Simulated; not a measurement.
W V, configuration [Xe] 4f14 5d1 6s1 (not the ground configuration).

Method: Dirac Kohn-Sham, PBEsol, spin-unpolarised, spherical densities, point nucleus; open shells are shared between the two j in proportion to 2j + 1; computed with a radial shooting solver on a logarithmic mesh with Libxc functionals.

Energy parts (hartree):
| part | energy |
|---|---|
| total | -16157.6864 |
| kinetic | 18207.9755 |
| electron-nucleus | -40248.4749 |
| Hartree | 6201.5882 |
| exchange-correlation | -318.7752 |

Orbitals (lengths in bohr, moments of r in powers of bohr; r(90%) holds 90 % of the orbital's charge):
orbital  occ.  eigenvalue (hartree)      <r^2>  r(90%)   <1/r>  small-component weight
1s1/2       2             -2551.214  0.0004631  0.0334   87.10                7.79e-02
2s1/2       2             -441.4985   0.007063   0.120   21.19                1.76e-02
2p1/2       2             -422.2695   0.005044   0.106   21.15                1.77e-02
2p3/2       4             -372.5804   0.006244   0.116   17.77                1.60e-02
3s1/2       2             -103.0085    0.04615   0.295   7.776                5.81e-03
3p1/2       2             -94.44956    0.04234   0.287   7.691                5.75e-03
3p3/2       4             -83.70546    0.04894   0.307   6.815                5.25e-03
3d3/2       4             -69.29936    0.03793   0.280   6.710                5.14e-03
3d5/2       6             -66.96219    0.03974   0.286   6.503                5.00e-03
4s1/2       2             -22.62346     0.2284   0.646   3.269                1.92e-03
4p1/2       2             -19.07613     0.2356   0.662   3.158                1.82e-03
4p3/2       4             -16.58334     0.2711   0.710   2.853                1.63e-03
4d3/2       4             -10.75914     0.2956   0.757   2.638                1.44e-03
4d5/2       6             -10.29988     0.3090   0.774   2.565                1.39e-03
5s1/2       2              -4.61861      1.249    1.51   1.279                4.38e-04
5p1/2       2              -3.54759      1.493    1.67   1.158                3.67e-04
5p3/2       4              -3.16443      1.736    1.80   1.057                3.20e-04
4f5/2       6              -3.00725     0.4474   0.991   2.107                9.86e-04
4f7/2       8              -2.92456     0.4616    1.01   2.076                9.65e-04
5d3/2     0.4              -1.72255      2.958    2.40  0.7986                1.89e-04
5d5/2     0.6              -1.68021      3.091    2.45  0.7789                1.81e-04
6s1/2       1              -1.46257      6.482    3.41  0.5361                1.01e-04
6p1/2       0              -1.18302      8.271    3.86  0.4737                8.24e-05
6p3/2       0              -1.11057      9.261    4.08  0.4458                7.56e-05
7s1/2       0              -0.70404      22.63    6.26  0.2912                4.10e-05

The highest occupied level is 6s1/2 at -39.799 eV. Summed over all electrons, <r^2> = 34.19 bohr^2, which gives a Langevin (diamagnetic) susceptibility term of -27.1 x 10^-6 cm^3/mol. The density falls to 0.001 e/bohr^3 at r = 3.58 bohr.

The run behind this took 0.22 s on one thread (processor not recorded).
